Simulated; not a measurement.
C3H9BSi can be A, `CB/C=C/[SiH3]`, or B, `CC1([SiH3])BC1`.

Calculated with an electronic-structure code (gas phase, PBE0-D4/def2-TZVP geometries, no zero-point term in ΔE). CBS: MP2 limit from def2 TZ/QZ plus the TZ coupled-cluster correction, frozen cores. DFT in def2-TZVPP. B3LYP here is the variant with VWN-RPA as its local correlation; programs differ in this. Each species was taken in one conformer, which may not be the lowest.

(1) Which isomer does CCSD(T)/CBS put lower? Give the gap. (An estimate is asked.)

(2) Give E(B) − E(A) in kJ/mol with CCSD/def2-TZVPP, r2SCAN-D4, ωB97M-V, CCSD(T)/def2-TZVPP, HF/def2-TZVPP, B3LYP, B3LYP-D4. (Estimate.)

Largest T1 diagnostic: 0.011.

Answers

(1) Computed: A, by 82.1 kJ/mol.

(2) The program gave: CCSD/def2-TZVPP 84.3, r2SCAN-D4 72.4, ωB97M-V 73.3, CCSD(T)/def2-TZVPP 84.2, HF/def2-TZVPP 106.2, B3LYP 94.9, B3LYP-D4 89.4. None reverses the order clearly.

In def2-TZVPP, CCSD(T) changes the Hartree–Fock value by −22.0 kJ/mol (the triples alone add −0.2 kJ/mol) and MP2 changes it by −34.8 kJ/mol. The D4 term adds −5.5 kJ/mol with B3LYP and −2.8 kJ/mol with PBE0; it sums over pairs of atoms, weighted by their polarisabilities, and B3LYP, whose exchange is more repulsive, gets the larger term.

Wall-clock times of runs on species here (14 atoms): PBE0-D4/def2-TZVPP single point (2 runs), 6 to 6.5 s each; CCSD(T)/def2-TZVPP single point (2 runs), 4 to 4.6 min each. They ran on 4 threads of Arm Neoverse V1 or Arm Neoverse V2. The hosts were shared, so the times are rough. The program was a development build.
